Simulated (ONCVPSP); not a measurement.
## iron: ONCV pseudisation with LDA (Perdew-Zunger), scalar-relativistic reference atom.

Fe, optimised norm-conserving Vanderbilt (ONCV), made with ONCVPSP 4.0.1 (LDA (Perdew-Zunger), scalar-relativistic). Core [Ne], reference 3s2 3p6 3d6 4s1 4p1. Waves: 3s+4s: rc 1.15 bohr, ncon 5, nbas 9, qcut 9.8 1/bohr, 2 projectors; 3p+4p: rc 1.75 bohr, ncon 4, nbas 8, qcut 6.7 1/bohr, 3 projectors, debl 1.1 Ha; 3d: rc 1.65 bohr, ncon 5, nbas 10, qcut 8.4 1/bohr, 3 projectors, debl 0.6 Ha. Local part: polynomial inside 0.85 bohr (lpopt 4, dvloc0 2 Ha). Core correction: polynomial model core, fcfact 0.7.

All-electron outer shells of the reference configuration (LDA (Perdew-Zunger), scalar-relativistic, ld1.x):

```csv
shell,level (eV),outermost node (bohr),outermost maximum (bohr)
2s,-819.55,0.08,0.22
2p,-699.65,–,0.18
3s,-95.24,0.33,0.70
3p,-61.65,0.30,0.72
3d,-9.42,–,0.71
4s,-6.56,1.00,2.35
4p,-2.25,1.10,3.13
```

Q: Does the generator finish with these settings?

A: Yes, a potential is produced and its reference levels are reproduced.

Q: Estimate the cutoffs (Ha) at which the residual kinetic energy of the hardest occupied pseudo-wave falls to 1 and 0.1 mHa per electron.

A: 41 Ha and 95 Ha.

Q: What does a ghost test show?

A: Ghosts flagged at negative energy: d at -111.9 eV; GHOST(+) flags only above 600 eV. A true bound ghost makes a file unfit for plane-wave use.

Q: Tests: 3s2 3p6 3d6 4s2 4p0; 3s2 3p6 3d6 4s1 4p0; 3s2 3p6 3d6 4s0 4p0; 3s2 3p5 3d6 4s2 4p0. Which has the largest error in its energy relative to the reference configuration, and how large is it?

A: 3s2 3p5 3d6 4s2 4p0, with +39 meV (all-electron minus pseudo) on +63.41 eV.

The ONCVPSP run behind this took 4.6 s of wall time on one thread (processor not recorded).
